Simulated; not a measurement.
Values are calculated unless marked as measured or tabulated.
Ba2+, 54 electrons, occupied as [Kr] 4d8 5s2 5p6 6p2 (not the ground configuration).

Level of theory: Dirac Kohn-Sham, PBE, spin-unpolarised, spherical densities, point nucleus; open shells are shared between the two j in proportion to 2j + 1 (a radial shooting solver on a logarithmic mesh with Libxc functionals).

Energy parts (hartree):
total: -8131.0543
kinetic: 8681.7549
electron-nucleus: -19695.4375
Hartree: 3078.8017
exchange-correlation: -196.1735

Orbitals (lengths in bohr, moments of r in powers of bohr; <r^-3> diverges for s and p1/2; r(max) is where P^2 peaks):
orbital      occ.  eigenvalue (hartree)   r(max)   <1/r>      <r^4>  <r^-3>  small-component weight
1s1/2           2             -1369.981  0.01642   60.71  2.074e-06       -                4.28e-02
2s1/2           2             -218.0261  0.09302   14.25  0.0003457       -                9.24e-03
2p1/2           2             -205.4703  0.07108   14.23  0.0002188       -                9.27e-03
2p3/2           4             -191.4426  0.07614   12.99  0.0002685    6294                8.75e-03
3s1/2           2             -47.41556   0.2664   5.125    0.01434       -                2.80e-03
3p1/2           2             -42.15247   0.2530   5.036    0.01347       -                2.74e-03
3p3/2           4             -39.43646   0.2641   4.728    0.01573    1249                2.60e-03
3d3/2           4             -30.21775   0.2131   4.589    0.01230   203.0                2.48e-03
3d5/2           6             -29.63820   0.2163   4.510    0.01291   185.9                2.43e-03
4s1/2           2             -10.54079   0.6222   2.128     0.3641       -                8.63e-04
4p1/2           2              -8.60927   0.6332   2.028     0.4281       -                8.02e-04
4p3/2           4              -8.02400   0.6565   1.929     0.4949   270.5                7.58e-04
4d3/2         3.2              -4.85178   0.6806   1.722     0.7541   36.72                6.26e-04
4d5/2         4.8              -4.74876   0.6881   1.698     0.7888   33.40                6.15e-04
5s1/2           2              -2.25392    1.403  0.8790      9.542       -                2.16e-04
5p1/2           2              -1.68769    1.515  0.7936      14.33       -                1.81e-04
5p3/2           4              -1.58522    1.570  0.7599      16.60   47.31                1.70e-04
5d3/2           0              -0.79078    1.936  0.5756      54.21   4.476                1.03e-04
5d5/2           0              -0.77835    1.957  0.5682      56.81   4.061                1.01e-04
6s1/2           0              -0.63471    3.248  0.3676      253.4       -                4.82e-05
6p1/2    0.666667              -0.49488    3.708  0.3198      426.9       -                3.76e-05
6p3/2     1.33333              -0.47745    3.822  0.3100      475.9   8.128                3.58e-05

The highest occupied level is 6p3/2 at -12.992 eV. The configuration is held as typed, so some empty levels lie below it. The density falls to 0.001 e/bohr^3 at r = 5.24 bohr. Summed over all electrons, <r^2> = 72.85 bohr^2, which gives a Langevin (diamagnetic) susceptibility term of -57.7 x 10^-6 cm^3/mol.

Cost: the run behind this needed 0.18 s of wall time on one thread (processor not recorded).
